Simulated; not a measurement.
`C[CH](C)[Ga]([F])[F]`. Charge 0, multiplicity 1. The structure was optimised at the PBE0-D4/def2-TZVP level. It is one conformer, not always the lowest.

```xyz
13

C    -0.064    1.405    0.474
C     0.295    0.125   -0.273
C     1.034   -0.879    0.603
Ga   -1.283   -0.679   -1.118
F    -1.485   -2.390   -1.434
F    -2.681    0.216   -1.674
H     0.843    1.883    0.856
H    -0.708    1.202    1.334
H    -0.581    2.127   -0.162
H     0.938    0.387   -1.123
H     0.434   -1.178    1.467
H     1.957   -0.433    0.989
H     1.303   -1.787    0.060
```

**Question.** What is the dipole moment at ωB97M-V/def2-TZVPP? (Best estimate.)

**Answer.** The program gave: 3.80 D, with components (3.04, 1.55, 1.66) D in this frame, pointing from negative to positive charge.

**Question.** And with PBE, r2SCAN, B3LYP? (Estimate.)

**Answer.** Computed: PBE 3.77 D, r2SCAN 3.83 D, B3LYP 3.90 D.

**Question.** Give the Mulliken charges with ωB97M-V, PBE, B3LYP in def2-TZVPP. (An estimate is asked.)

**Answer.** Computed: 
| atom | ωB97M-V | PBE | B3LYP |
| --- | --- | --- | --- |
| C1 | -0.32 | -0.26 | -0.26 |
| C2 | -0.22 | -0.07 | -0.09 |
| C3 | -0.31 | -0.25 | -0.26 |
| Ga4 | 0.81 | 0.65 | 0.76 |
| F5 | -0.38 | -0.34 | -0.39 |
| F6 | -0.38 | -0.34 | -0.39 |
| H7 | 0.11 | 0.08 | 0.08 |
| H8 | 0.11 | 0.09 | 0.09 |
| H9 | 0.13 | 0.11 | 0.11 |
| H10 | 0.10 | 0.07 | 0.07 |
| H11 | 0.11 | 0.09 | 0.09 |
| H12 | 0.11 | 0.08 | 0.08 |
| H13 | 0.13 | 0.10 | 0.11 |

B3LYP here is the variant with VWN-RPA as its local correlation; programs differ in this.

Wall times of runs on this molecule (13 atoms): PBE0-D4/def2-TZVPP single point, 5.5 s; B97M-V/def2-TZVPP single point, 16 s; wB97M-V/def2-TZVPP single point, 19 s; PBE0-D4/def2-TZVP relaxation, 55 s; PBE0-D4/def2-TZVP vibrational analysis, 5.6 min. They ran on 4 threads of Arm Neoverse V1. The hosts were shared, so the times are rough. The program was a development build.
